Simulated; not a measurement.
`C[SiH](N)[SeH]`, charge 0, multiplicity 1.

Give a relaxed structure at PBE0-D4/def2-TZVP. (An estimate is asked.)

Computed: 
Z-matrix (Å, degrees):
```
C
Si 1 1.861
H 1 1.092 2 110.8
H 1 1.094 2 110.9 3 -120.7
H 1 1.092 2 110.3 3 119.8
N 2 1.711 1 107.8 3 58.5
Se 2 2.289 1 113.7 3 -57.5
H 2 1.492 1 109.2 3 -174.6
H 6 1.006 2 121.6 1 -176.4
H 6 1.006 2 121.0 1 30.7
H 7 1.468 2 92.9 1 -96.7
```
This is one stationary point; other conformers may exist.

Wall-clock time of a run on this molecule (11 atoms): PBE0-D4/def2-TZVP relaxation, 32 s. It ran on 4 threads of Arm Neoverse V2. The host was shared, and the program was a development build.
